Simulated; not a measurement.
Reactions of CH₆GeO₂, SMILES `O[CH2][GeH2][OH]`.

Program: an electronic-structure code. Geometries: PBE0-D4/def2-TZVP. ΔE: electronic, gas phase. CBS: MP2 limit from def2 TZ/QZ plus the TZ coupled-cluster correction, frozen cores. This one scheme is used for every species. Open shells (•) are unrestricted, without spin–orbit coupling. For As, Ge, Se outer-core shells are correlated without core-valence functions, which leaves a few kJ/mol of doubt a bond. Scalar relativity is left out up to krypton. One conformer a species, not always the lowest.

(1) Order these by ΔE at CCSD(T)/CBS, lowest first. (Estimate.)
A. `O[CH2][GeH2][OH]` → `[CH2]O`• + `[OH][GeH2]`•
B. `O[CH2][GeH2][OH]` + HCl → `[OH][GeH2][CH2]Cl` + H₂O
C. `O[CH2][GeH2][OH]` + `C[SeH]` → `C[Se][GeH2][OH]` + CH₃OH
D. `O[CH2][GeH2][OH]` + `OBN[SiH3]` → `[OH][GeH2][SiH3]` + `OBNCO`
E. `O[CH2][GeH2][OH]` → `[CH2][GeH2][OH]`• + `[OH]`•
F. `O[CH2][GeH2][OH]` + `BO` → `O[BH][GeH2][CH2]O` + H₂O
G. `O[CH2][GeH2][OH]` + `N[AsH2]` → `OCN[AsH2]` + `[OH][GeH3]`
H. `O[CH2][GeH2][OH]` + H₂O → `[OH][GeH2][OH]` + CH₃OH

Largest T1 diagnostic: 0.016, for `[CH2]O`•.

Results:

(1) C (-91.2 kJ/mol), H (-57.7 kJ/mol), B (-44.9 kJ/mol), G (+13.8 kJ/mol), F (+33.7 kJ/mol), D (+58.2 kJ/mol), A (+316.6 kJ/mol), E (+394.0 kJ/mol).

Wall-clock times of runs on species here: PBE0-D4/def2-TZVP vibrational analysis (16 runs), 0.8 s to 2 min each. They ran on 2 to 4 threads of various AMD EPYC, Arm Neoverse and Intel Xeon processors (where recorded). Some shared hosts; development build.
